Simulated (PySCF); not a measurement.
Ca (SMILES [Ca+]), charge +1, doublet; HF/6-31G in PySCF.

A correct input:

The PySCF input:
```python
from pyscf import gto, scf

mol = gto.M(
    atom='''
Ca    0.00000000    0.00000000    0.00000000
''',
    basis='6-31g',
    charge=1,
    spin=1,
    verbose=4,
)

mf = scf.UHF(mol)
mf.kernel()
```

It converges to -676.51948 Eh.

Edit:
```diff
 mf = scf.UHF(mol)
-mf.kernel()
+mf.kernel
+print('E =', mf.e_tot)
```

Question: Predict the outcome of the edited job.

Answer: mf.kernel was named but not called. No SCF is run; the script ends without an error and prints an energy of 0.

Edit:
```diff
     atom='''
+Ca    0.00000000    0.00000000    0.00000000
```

Question: What happens when this is run?

Answer: The line of atom 1 was pasted twice. The program stops before any SCF cycle: `RuntimeError: Ill geometry`.

Edit:
```diff
     basis='6-31g',
-    charge=1,
     spin=1,
```

Question: What does the program do after this edit?

Answer: The charge was left out. The program stops before any SCF cycle: `RuntimeError: Electron number 20 and spin 1 are not consistent`.

Edit:
```diff
 ''',
-    basis='6-31g',
+    basis='6-13g',
     charge=1,
```

Question: Predict the outcome of the edited job.

Answer: The basis name is misspelt as 6-13g. The program stops before any SCF cycle: `pyscf.lib.exceptions.BasisNotFoundError: 6-13g`.
